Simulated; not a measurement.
The numbers below are computed, except where a source is named.
Species: Zr. Configuration: [Kr] 4d2 5s1.5 4f0.5 (fractional occupations, a model configuration). Code: a radial shooting solver on a logarithmic mesh with Libxc functionals. Model: Dirac Kohn-Sham, LDA (Slater exchange, Perdew-Wang correlation), spin-unpolarised, spherical densities, finite nucleus; open shells fill j = l - 1/2 first; Fermi nuclear charge, rms radius 4.2694 fm.

Normalised radial functions P(r) = r R(r) (large component), r in bohr:

r	4p3/2
0.003027	0.0025
0.004304	0.0048
0.006071	0.0091
0.008633	0.0174
0.01227	0.0325
0.01745	0.0587
0.02482	0.1015
0.03529	0.1644
0.05018	0.2418
0.07135	0.3057
0.1006	0.2972
0.1431	0.1439
0.2035	-0.1617
0.2893	-0.4519
0.4114	-0.4256
0.585	0.0496
0.8318	0.6792
1.183	0.9604
1.668	0.7442
2.372	0.3426
3.373	0.0893
4.796	0.0113
6.819	0.0005
9.697	0.0000
13.79	0.0000
19.61	0.0000
27.65	0.0000
39.32	0.0000
55.91	0.0000
79.5	0.0000

4p3/2: eigenvalue -34.540 eV, 2 radial nodes at r = 0.172, 0.569 bohr, <r> = 1.38 bohr, 90 % of the charge inside 2.06 bohr.

Time and hardware: the run behind this took 0.15 s on one thread (processor not recorded).
